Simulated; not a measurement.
All-electron atom: Pu+ in [Rn] 5f6 7s1. All-electron calculation, scalar-relativistic Kohn-Sham, exchange-only r2SCAN, spin-polarised, spherical densities, finite nucleus; open shells are filled with parallel spins first (spin-orbit coupling, left out, can overturn this in heavy ions); meta-GGA in the generalised Kohn-Sham scheme; Fermi nuclear charge, rms radius 5.8948 fm. Program: a radial shooting solver on a logarithmic mesh with Libxc functionals.

Unscreened Slater integrals over Kohn-Sham orbitals (eV). They are taken over the spin-up orbitals.

integral     value
F0(5f,5f)   18.079
F2(5f,5f)   8.7467
F4(5f,5f)   5.6320
F6(5f,5f)   4.1066
F0(5f,7s)   7.9760
G3(5f,7s)  0.54528
F0(5f,6p)   15.250
F2(5f,6p)   6.9266
G2(5f,6p)   4.9349
G4(5f,6p)   3.5662
F0(5f,6s)   17.454
G3(5f,6s)   5.6754
F0(7s,7s)   6.3688
F0(7s,6p)   7.8004
G1(7s,6p)  0.73452
F0(7s,6s)   7.9681
G0(7s,6s)  0.29514
F0(6p,6p)   13.901
F2(6p,6p)   7.5708
F0(6p,6s)   15.230
G1(6p,6s)   9.4478
F0(6s,6s)   17.212

Derived for the open shells (J is the average intra-shell exchange parameter used in DFT+U). 5f: F4/F2 = 0.644, F6/F2 = 0.470, J = (286 F2 + 195 F4 + 250 F6)/6435 = 0.7189 eV.

The run behind this took 0.27 s on one thread (processor not recorded).
